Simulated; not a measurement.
Total energies of As(NMe2)3 (C6H18AsN3) from the program at PBE0-D4/def2-TZVP, gas phase (1 Eh = 27.2114 eV = 2625.5 kJ/mol). The reference geometry is relaxed at r2SCAN-D4/def2-SVP.

```json
{"state": "charge 0 singlet", "geometry": "reference", "energy (Eh)": "-2638.99510"}
{"state": "charge 1 doublet", "geometry": "reference", "energy (Eh)": "-2638.72504"}
{"state": "free As atom (quartet)", "geometry": "–", "energy (Eh)": "-2235.53903"}
{"state": "free N atom (quartet)", "geometry": "–", "energy (Eh)": "-54.54382"}
{"state": "free C atom (triplet)", "geometry": "–", "energy (Eh)": "-37.80537"}
{"state": "free H atom (doublet)", "geometry": "–", "energy (Eh)": "-0.50104"}
```

(1) Work out the vertical ionisation energy to the doublet.

(2) What is the binding energy per atom against free atoms?

(1) E(charge 1 doublet) − E(charge 0 singlet) = -2638.72504 − (-2638.99510) = 0.27006 Eh = 7.35 eV. For comparison, −ε of the highest occupied level is 5.79 eV at this level, 1.56 eV less.

(2) Atoms: 1 × (-2235.53903) + 3 × (-54.54382) + 6 × (-37.80537) + 18 × (-0.50104) = -2635.02143 Eh. Binding: -2635.02143 − (-2638.99510) = 3.97367 Eh = 108.13 eV, or 3.86 eV for each of 28 atoms (no zero-point energy, no counterpoise term).

Of two timed runs behind this (PBE0-D4/def2-TZVP single point; inputs of 28 atoms), the shorter took 30 s of wall time and the longer 1.9 min, on 6 threads of Intel Xeon at 2.5 GHz. Launch command: `dft run in.yaml --threads 6 --pin off --events-out ev --progress --plain --max-ram 7833MiB`. The hosts were shared, and the program was a development build.
